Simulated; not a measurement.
Species: C44 fullerene with 8 fused pentagon pairs (ring spiral 1 2 4 7 9 12 13 16 18 21 23 24), charge 0, multiplicity 1, gas phase. Level: PBE-D3(BJ)/def2-SVP // GFN2-xTB.  1 Ha = 27.2114 eV.

```csv
state (all at the geometry of the parent),total energy (Ha)
"parent, N electrons",-1673.26486
N − 1 electrons,-1672.99371
N + 1 electrons,-1673.37859
```

The Kohn–Sham HOMO–LUMO gap of the parent is 0.76 eV, and the atom farthest from the centroid lies 3.3 Å from it.

### Question
Work out the vertical ionisation energy, the vertical electron affinity and the fundamental gap. Read what the fundamental gap exceeds the Kohn–Sham gap by as a charging energy e²/C, and give C and the radius of a conducting sphere of that capacitance.

### Answer
IE = E(N − 1) − E(N) = 0.27115 Ha = 7.38 eV. EA = E(N) − E(N + 1) = 0.11373 Ha = 3.09 eV. Both are measured against an electron at rest far away. Fundamental gap IE − EA = 4.29 eV. The basis has no diffuse functions, which puts the anion too high, so the affinity is too small and the gap too large. Charging energy U = 4.29 − 0.76 = 3.53 eV. C = e²/U = 0.1602 aF·eV / 3.53 eV = 0.045 aF. A sphere has C = 4πε₀R, so R = 14.40 eV·Å / U = 4.1 Å, against 3.3 Å to the farthest nucleus. The reading is a model: it holds as far as a semilocal functional adds the electron as a classical charge, and a dielectric around the species lowers U.
